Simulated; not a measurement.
Values are calculated unless marked as measured or tabulated.
Species: Tb3+. Configuration: [Xe] 4f8. Code: a radial shooting solver on a logarithmic mesh with Libxc functionals. Model: Dirac Kohn-Sham, AM05, spin-unpolarised, spherical densities, point nucleus; open shells are shared between the two j in proportion to 2j + 1.

Unscreened Slater integrals over Kohn-Sham orbitals (cm^-1). Large and small components are both included.

\begin{tabular}{lr}
integral & value \\ \hline
F0(4f7/2,4f7/2) & 245710 \\
F2(4f7/2,4f7/2) & 115250 \\
F4(4f7/2,4f7/2) & 71997 \\
F6(4f7/2,4f7/2) & 51706 \\
F0(4f7/2,4f5/2) & 247320 \\
F2(4f7/2,4f5/2) & 116070 \\
F4(4f7/2,4f5/2) & 72520 \\
G2(4f7/2,4f5/2) & 115800 \\
G4(4f7/2,4f5/2) & 72360 \\
G6(4f7/2,4f5/2) & 51973 \\
F0(4f7/2,5p3/2) & 154930 \\
F2(4f7/2,5p3/2) & 53294 \\
G2(4f7/2,5p3/2) & 27780 \\
G4(4f7/2,5p3/2) & 21457 \\
F0(4f7/2,5p1/2) & 162510 \\
G4(4f7/2,5p1/2) & 24583 \\
F0(4f5/2,4f5/2) & 248940 \\
F2(4f5/2,4f5/2) & 116910 \\
F4(4f5/2,4f5/2) & 73061 \\
F0(4f5/2,5p3/2) & 155330 \\
F2(4f5/2,5p3/2) & 52903 \\
G2(4f5/2,5p3/2) & 27157 \\
G4(4f5/2,5p3/2) & 21050 \\
F0(4f5/2,5p1/2) & 162970 \\
G2(4f5/2,5p1/2) & 31576 \\
F0(5p3/2,5p3/2) & 129260 \\
F2(5p3/2,5p3/2) & 69867 \\
F0(5p3/2,5p1/2) & 132940 \\
G2(5p3/2,5p1/2) & 71052 \\
F0(5p1/2,5p1/2) & 137080 \\
\end{tabular}

Time and hardware: the run behind this took 0.14 s on one thread (processor not recorded).
